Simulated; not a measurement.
Ru(C5H4NH2)2 (C₁₀H₁₂N₂Ru). The state is a triplet with charge 0. Geometry PBE-D4/def2-SVP; atoms count from 1.

Cartesian coordinates in Å:
```
Ru 0.3296 0.1081 0.3051
C -1.0524 1.8160 -1.0342
N -2.2864 1.6039 -1.6177
C -0.8454 1.9997 0.4024
C 0.5719 2.2007 0.6041
C 1.2357 1.9144 -0.6456
C 0.2086 1.7812 -1.6709
H -2.3225 1.6818 -2.6343
H -3.0856 2.0353 -1.1514
H -1.6435 2.2096 1.1265
H 1.0484 2.5287 1.5389
H 2.3073 2.0412 -0.8437
H 0.3855 1.5571 -2.7309
C 0.7340 -2.0701 1.3039
N 1.3644 -2.2552 2.5215
C -0.6569 -1.7832 1.1100
C -0.8830 -1.6009 -0.3184
C 0.3857 -1.6898 -0.9820
C 1.4019 -1.8654 0.0416
H 2.2794 -2.7064 2.4938
H 0.7747 -2.5739 3.2911
H -1.4338 -1.8230 1.8835
H -1.8630 -1.4691 -0.7944
H 0.5691 -1.6405 -2.0620
H 2.4764 -2.0003 -0.1368
```

In the def2 sets Ru takes a core potential; there is no spin–orbit coupling. At PBE0-D4/def2-SVP a singlet of charge 0 lies 2.34 eV below the triplet, each at its own geometry.

Question: Estimate the Mulliken populations from the PBE0/def2-SVP orbitals of the program.

Answer: 
| atom | charge (e) | spin (α − β) | d electrons |
| --- | --- | --- | --- |
| Ru1 | -0.12 | 1.48 | 7.09 |
| C2 | 0.03 | 0.00 | – |
| N3 | -0.15 | 0.00 | – |
| C4 | -0.08 | -0.01 | – |
| C5 | -0.07 | 0.07 | – |
| C6 | -0.06 | -0.04 | – |
| C7 | -0.01 | 0.21 | – |
| H8 | 0.13 | 0.00 | – |
| H9 | 0.13 | 0.00 | – |
| H10 | 0.02 | 0.00 | – |
| H11 | 0.05 | 0.01 | – |
| H12 | 0.04 | 0.00 | – |
| H13 | 0.01 | -0.01 | – |
| C14 | 0.04 | 0.18 | – |
| N15 | -0.14 | 0.06 | – |
| C16 | -0.08 | -0.04 | – |
| C17 | -0.03 | 0.05 | – |
| C18 | -0.01 | 0.11 | – |
| C19 | -0.10 | -0.07 | – |
| H20 | 0.14 | 0.00 | – |
| H21 | 0.14 | 0.00 | – |
| H22 | 0.02 | 0.00 | – |
| H23 | 0.05 | 0.00 | – |
| H24 | 0.04 | 0.00 | – |
| H25 | 0.02 | 0.00 | – |
Mulliken values and Mayer orders depend strongly on the basis.

Question: Where does the spin sit?

Answer: Summed by element: Ru 1.48, C 0.47, N 0.06, H 0.00, of 2 unpaired in all. Largest on single atoms: Ru1 1.48, C7 0.21, C14 0.18.

Question: And the Mayer bond orders between bonded heavy atoms (over 0.3)?

Answer: Ru1–C4 0.53 (2.23 Å); Ru1–C5 0.52 (2.13 Å); Ru1–C6 0.54 (2.23 Å); Ru1–C16 0.44 (2.28 Å); Ru1–C17 0.51 (2.19 Å); Ru1–C18 0.47 (2.21 Å); Ru1–C19 0.48 (2.26 Å); C2–N3 1.21 (1.38 Å); C2–C4 1.07 (1.46 Å); C2–C7 1.33 (1.41 Å); C4–C5 1.09 (1.45 Å); C5–C6 1.13 (1.44 Å); C6–C7 1.07 (1.46 Å); C14–N15 1.22 (1.38 Å); C14–C16 1.17 (1.43 Å); C14–C19 1.14 (1.44 Å); C16–C17 1.05 (1.46 Å); C17–C18 1.14 (1.43 Å); C18–C19 1.07 (1.45 Å).
